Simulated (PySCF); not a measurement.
Geometry (Å), atoms numbered from 1 in this order:
```xyz
17

C     3.2485   -0.7119    0.1643
C     2.0127   -0.2812    0.3628
O     1.1962    0.0540   -0.6658
C    -0.1673    0.1442   -0.4678
Si   -0.8884    1.3431   -1.7447
C    -0.8156   -0.5464    0.4671
C    -2.2841   -0.4607    0.7067
H     3.9031   -0.9099    0.9913
H     3.6316   -0.8641   -0.8283
H     1.6082   -0.1262    1.3586
H     0.1821    1.6728   -2.6796
H    -1.3576    2.5508   -1.0556
H    -2.0166    0.7223   -2.4443
H    -0.2843   -1.2362    1.1142
H    -2.7502    0.2535    0.0336
H    -2.7458   -1.4380    0.5625
H    -2.4796   -0.1541    1.7348
```

Method: NMR shieldings at PBE0/pcSseg-1/GIAO, GFN2-xTB geometry, in PySCF 2.14 (no solvent model, non-relativistic Hamiltonian, rapidly exchanging positions averaged, one computed conformer).

Referencing at the same level of theory: $^{13}$C, $^{1}$H, $^{29}$Si against TMS; H2O for $^{17}$O.

| atoms | nucleus | count | Hirshfeld charge | δ (ppm) |
| --- | --- | --- | --- | --- |
| H10 | $^{1}$H | 1 | 0.05 | ? |
| H8 | $^{1}$H | 1 | 0.05 | 4.50 |
| H9 | $^{1}$H | 1 | 0.04 | ? |
| H15/H16/H17 | $^{1}$H | 3 | 0.05 | ? |
| C2 | $^{13}$C | 1 | 0.03 | 155.8 |
| Si5 | $^{29}$Si | 1 | 0.31 | -80.0 |
| O3 | $^{17}$O | 1 | -0.09 | 206.4 |
| C4 | $^{13}$C | 1 | -0.03 | 159.0 |
| C1 | $^{13}$C | 1 | -0.14 | ? |
| C6 | $^{13}$C | 1 | -0.07 | 121.9 |
| H11/H12/H13 | $^{1}$H | 3 | -0.07 | 4.27 |
| H14 | $^{1}$H | 1 | 0.04 | 5.63 |
| C7 | $^{13}$C | 1 | -0.11 | 18.1 |

Complete the table.

## Answers


- C1: 98.3 ppm, β carbon of an enol-ether or enamine type C=C; the O or N lone pair pushes π density onto this β carbon and shields it
- H10: 6.54 ppm, hydrogen on an alkene carbon bearing oxygen; attached to an sp2 carbon and in the plane of the double bond
- H9: 4.89 ppm, hydrogen on a β carbon of an enol-ether or enamine type C=C; lone-pair donation from O or N shields it, upfield of ordinary alkene protons
- H15/H16/H17: 1.84 ppm, hydrogen on an allylic methyl carbon; allylic position

Shifts are as computed. Against solution values, carbons near 30 ppm lie about +3 ppm off and those near 130 ppm about +5 ppm. Of 1211 compounds with measured shifts, 218 miss one by over three times the rms of a fit or turn the order of signals round; such compounds aren't used in these exercises. Experimental scales use liquid or dissolved standards, which lie at an offset from isolated H2O (liquid H2O: subtract about 36 ppm).

Cost: the PBE0/pcSseg-1 NMR shielding run behind this (17 atoms in its input) took 24 s of wall time on one thread of Arm Neoverse V1, with a peak memory of 0.8 GiB. The host was shared with other jobs.
